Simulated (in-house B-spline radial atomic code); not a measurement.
Settings and results of a run for Th IX (Th8+). Method: scalar-relativistic (X2C) TPSS, spin-polarised, spherical fractional occupations, Fermi nucleus of rms radius 5.7848 fm. Calculated with a B-spline radial code for spherical atoms.

Command:
```bash
python run_scf.py task.json out
```
Settings (nuclear radius in fm, mass in u):
```
Z                90
configuration    [Xe] 4f14 5d10 6s2 6p2
hamiltonian      x2c
method           tpss,tpss
spin_polarised   True
nucleus          fermi
rms_radius       5.7848
atomic_mass      232.03805
speed_of_light   137.035999084
```

Output (hartree, bohr):
```
 radial grid: 67 intervals, B-splines of order 8, outer radius 22.069 bohr

 iter        energy (Eh)    residual
    1      -26440.675796    1.33e-01
    2      -26440.680913    2.53e-03
    3      -26440.680981    7.15e-04
    4      -26440.680982    3.02e-04
    5      -26440.680982    2.82e-05
    6      -26440.680982    6.39e-06
    7      -26440.680982    2.80e-06
    8      -26440.680982    8.38e-07

 total energy                    -26440.68098
 kinetic                           32023.2733
 electron-nucleus                 -67639.8454
 Hartree                            9637.7876
 exchange-correlation               -461.8964

 orbital      occ     eigenvalue          <r>       <r^2>       <1/r>       r_max
 1s up      1.000     -4027.8385    0.0131727 0.000249805     135.387    0.007385
 1s down    1.000     -4027.8341    0.0131727 0.000249804     135.387    0.007385
 2s up      1.000      -749.4895    0.0582186  0.00408856     32.2935     0.04972
 2s down    1.000      -749.4880    0.0582185  0.00408855     32.2934     0.04972
 2p up      3.000      -632.6509     0.054046  0.00359652     24.0563     0.04157
 2p down    3.000      -632.6479    0.0540461  0.00359653     24.0562     0.04157
 3s up      1.000      -190.6030     0.152036   0.0266111     11.4316      0.1413
 3s down    1.000      -190.6008     0.152036   0.0266111     11.4315      0.1413
 3p up      3.000      -157.7658     0.155283   0.0280961     9.28277      0.1428
 3p down    3.000      -157.7632     0.155283    0.028096     9.28272      0.1428
 3d up      5.000      -126.1893     0.142145   0.0236309     8.42692       0.117
 3d down    5.000      -126.1867     0.142145   0.0236308     8.42692       0.117
 4s up      1.000       -50.6034     0.331641    0.124278     4.79207      0.3155
 4s down    1.000       -50.6001     0.331642    0.124276     4.79188      0.3155
 4p up      3.000       -39.7819     0.354848    0.143154      4.0313      0.3347
 4p down    3.000       -39.7785     0.354836     0.14314     4.03131      0.3347
 4d up      5.000       -27.9410     0.370636    0.158229     3.58163      0.3394
 4d down    5.000       -27.9368     0.370602    0.158197     3.58187      0.3394
 5s up      1.000       -13.8273     0.698122    0.544586     2.07345      0.6613
 5s down    1.000       -13.8160     0.698242    0.544687     2.07271      0.6615
 5p up      3.000       -10.5033     0.780326     0.68286     1.74945        0.73
 5p down    3.000       -10.4927     0.779853    0.681692     1.74973      0.7303
 4f up      7.000       -15.5698     0.370287    0.161031     3.22021      0.2965
 4f down    7.000       -15.5647     0.370222    0.160969     3.22064      0.2965
 5d up      5.000        -6.7470     0.918465    0.955298     1.43817      0.8306
 5d down    5.000        -6.7284     0.914626    0.946299     1.44321        0.83
 6s up      1.000        -4.8837      1.44896     2.32563    0.931713        1.38
 6s down    1.000        -4.7914      1.44203      2.3076    0.940603       1.371
 6p up      2.000        -3.9243      1.65455     3.03437    0.791541       1.576
```


One-electron X2C: radii and densities carry no picture-change correction, so inner-shell <1/r> comes out high (for 1s by about 2 % at Z = 33, 5 % at 54, 10 % at 75, 30 % at 118) and <r> low.

Cost: the run behind this took 0.39 s on one thread (processor not recorded).
